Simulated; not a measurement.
Reaction (substitution at a C–C bond): `N#CC(F)Br` + `BCO` → `BCOC#N` + `FCBr`

Calculated with an electronic-structure code (gas phase, PBE0-D4/def2-TZVP geometries, no zero-point term in ΔE). CCSD(T)/CBS adds triple-zeta CCSD(T) − MP2 to the extrapolated MP2 energy (def2 sets, frozen cores). DFT in def2-TZVPP. For Br outer-core shells are correlated without core-valence functions, which leaves a few kJ/mol of doubt a bond. Scalar relativity is left out up to krypton. One conformer a species, not always the lowest. Close contacts that the SMILES don't draw, and that count in the energies: O···B 1.68 Å in `BCO`.

`N#CC(F)Br`:

```xyz
6

N    -0.520   -0.242    2.106
C    -0.296   -0.114    0.987
C    -0.037    0.017   -0.440
F    -0.597    1.147   -0.921
Br    1.876    0.035   -0.746
H    -0.426   -0.843   -0.986
```

`BCO`:

Cartesian coordinates in Å:
```
B 0.019 -0.094 0.891
C -0.425 -0.388 -0.566
O 0.873 0.356 -0.479
H 0.643 -0.909 1.500
H -0.417 0.881 1.435
H -1.179 0.201 -1.080
H -0.224 -1.335 -1.055
H 0.710 1.290 -0.645
```

`BCOC#N`:

Cartesian coordinates in Å:
```
B -0.807 0.217 -1.390
C -0.309 0.127 0.072
O 1.044 -0.398 0.175
C 1.499 -0.491 1.368
N 1.935 -0.586 2.433
H -1.911 0.639 -1.556
H -0.128 -0.117 -2.310
H -0.342 1.118 0.545
H -0.982 -0.509 0.663
```

`FCBr`:

```xyz
5

F    -0.892    1.046    0.057
C    -0.086   -0.020   -0.148
Br    1.144   -0.240    1.330
H    -0.683   -0.928   -0.200
H     0.517    0.141   -1.039
```

Task: Is it downhill or uphill in electronic energy at CCSD(T)/CBS, and by how much? (Best estimate.)

Result: Computed: Uphill: ΔE = +6.1 kcal/mol.

Task: What do these levels give: BLYP-D4, r2SCAN-D4, ωB97X-V, ωB97M-V, B2PLYP, PBE-QIDH, revPBE, PBE0, BHLYP, HF/def2-QZVPP, MP2/CBS(def2), CCSD/CBS(def2)? (An estimate is asked.)

Result: Computed: BLYP-D4 3.0, r2SCAN-D4 4.2, ωB97X-V 3.4, ωB97M-V 5.3, B2PLYP 3.6, PBE-QIDH 4.9, revPBE 4.0, PBE0 3.8, BHLYP -0.5, HF/def2-QZVPP -6.6, MP2/CBS(def2) 7.8, CCSD/CBS(def2) 4.5 kcal/mol.

Task: What do rigid-rotor, harmonic-oscillator terms from PBE0-D4/def2-TZVP frequencies (298.15 K, 1 bar) make of the CCSD(T)/CBS value? (Estimate.)

Result: the program gave: ΔZPE = -1.1 kcal/mol, ΔH = +5.3 kcal/mol, ΔS = 16 J/(mol·K), ΔG = +4.2 kcal/mol.

Largest T1 diagnostic among the species: 0.014.

From BLYP to BHLYP (50 % exact exchange), in def2-TZVPP and without D4, ΔE moves by −2.5 kcal/mol. Leaving LDA and LC-ωPBE aside and taking each functional with its dispersion term where it has one, the values, not all of them listed here, spread over 5.5 kcal/mol, from BHLYP-D4 to PBE-D4. LDA lies +2.6 kcal/mol from PBE without D4. In def2-TZVPP, CCSD(T) changes the Hartree–Fock value by +12.9 kcal/mol (the triples alone add +1.5 kcal/mol) and MP2 changes it by +14.6 kcal/mol.

Wall times of runs on species here (5 to 9 atoms): BLYP-D4/def2-TZVPP single point (4 runs), 0.7 to 2.2 s each; PBE0-D4/def2-TZVPP single point (4 runs), 0.85 to 3.7 s each; r2SCAN-D4/def2-TZVPP single point (4 runs), 1.4 to 5.5 s each; B97M-V/def2-TZVPP single point (4 runs), 2.6 to 11 s each; PBE0-D4/def2-TZVP relaxation (4 runs), 6.5 to 37 s each; PBE0-D4/def2-TZVP vibrational analysis (4 runs), 14 s to 2.1 min each. They ran on 2 threads of Arm Neoverse V1 or Arm Neoverse V2 (where recorded). Some hosts were shared, so the times are rough. The program was a development build.
